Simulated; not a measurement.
The numbers below are computed, except where a source is named.
Q: All-electron atom: No+ in [Rn] 5f13 7s2 (not the ground configuration). Level of theory: Dirac Kohn-Sham, BLYP, spin-unpolarised, spherical densities, finite nucleus; open shells fill j = l - 1/2 first; Fermi nuclear charge, rms radius 5.9 fm (estimated from 0.836 A^(1/3) + 0.57 fm) (a radial shooting solver on a logarithmic mesh with Libxc functionals). Some entries of the table are withheld. Estimate them.

orbital,occ.,eigenvalue (eV),<r^2> (bohr^2),r(max) (bohr)
1s1/2,2,-149492.2,0.0001930,0.006636
2s1/2,2,-29091.70,0.002789,0.04114
2p1/2,2,-28206.87,0.001866,0.02830
2p3/2,4,-21719.46,0.003019,0.03864
3s1/2,2,-7582.764,0.01816,(1)
3p1/2,2,-7165.618,0.01609,0.1074
3p3/2,4,-5631.102,0.02209,0.1276
3d3/2,4,-4975.038,(2),0.09729
3d5/2,6,-4684.939,(3),0.1025
4s1/2,2,-2049.007,0.08252,0.2591
4p1/2,2,-1852.578,0.08109,0.2540
4p3/2,4,-1432.313,0.1064,0.2920
4d3/2,4,-1122.822,0.1031,(4)
4d5/2,6,-1049.117,0.1107,(5)
4f5/2,6,-641.2351,0.09901,0.2400
4f7/2,8,-620.5171,0.1025,0.2444
5s1/2,2,-483.3196,0.3337,(6)
5p1/2,2,-400.8485,0.3536,0.5342
5p3/2,4,-289.9530,0.4648,0.6092
5d3/2,4,-169.3302,0.5560,0.6419
5d5/2,6,-153.0268,0.6011,0.6651
6s1/2,2,-75.6653,1.606,1.095
6p1/2,2,-50.5944,1.984,1.180
6p3/2,4,-33.2130,2.913,1.399
5f5/2,6,(7),1.223,0.7740
5f7/2,7,(8),1.319,0.7907
7s1/2,2,-11.2707,11.67,2.811

A: 
(1) 3s1/2 r(max) (bohr): 0.1170
(2) 3d3/2 <r^2> (bohr^2): 0.01635
(3) 3d5/2 <r^2> (bohr^2): 0.01792
(4) 4d3/2 r(max) (bohr): 0.2784
(5) 4d5/2 r(max) (bohr): 0.2888
(6) 5s1/2 r(max) (bohr): 0.5249
(7) 5f5/2 eigenvalue (eV): -19.8934
(8) 5f7/2 eigenvalue (eV): -17.4452

Time and hardware: the run behind this needed 0.26 s (wall time) on one thread of Arm Neoverse N1. The host was shared with other jobs.
